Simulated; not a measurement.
CH$_{4}$F$_{2}$SSi (`FC[SiH](F)S`). Charge 0, multiplicity 1.

Z-matrix (Å, degrees):
```
C
Si 1 1.886
F 1 1.391 2 110.4
H 1 1.095 2 110.5 3 -119.8
H 1 1.095 2 111.2 3 120.0
S 2 2.111 1 109.6 3 45.2
F 2 1.598 1 107.8 3 -77.0
H 2 1.480 1 111.5 3 165.2
H 6 1.346 2 92.4 1 -37.2
```

What are the harmonic wavenumbers in cm⁻¹ at PBE0-D4/def2-TZVP (finite differences of forces, unscaled)? (An estimate is asked.)

The calculation gave: 67, 136, 202, 237, 247, 394, 518, 622, 704, 763, 835, 870, 914, 1064, 1247, 1317, 1456, 2254, 2696, 3044, 3100.

Is this a minimum?

Yes, all 21 modes are real.

Give the ideal-gas thermochemistry at 298.15 K and 1 bar (rigid rotor, harmonic oscillator; point group C1, symmetry number 1).

Zero-point energy 135.7 kJ/mol; H(298) − E = 156.5 kJ/mol; entropy 349.8 J/(mol·K), of which translation 167.9, rotation 115.2, vibration 66.7; G(298) − E = 52.2 kJ/mol. Modes under 100 cm⁻¹ are hindered rotations or soft bends, so the harmonic entropy is rough.

Wall times of runs on this molecule (9 atoms): PBE0-D4/def2-TZVP relaxation, 24 s; PBE0-D4/def2-TZVP vibrational analysis, 1.9 min. They ran on 4 threads of Arm Neoverse V2 (where recorded). Some hosts were shared, and the program was a development build.
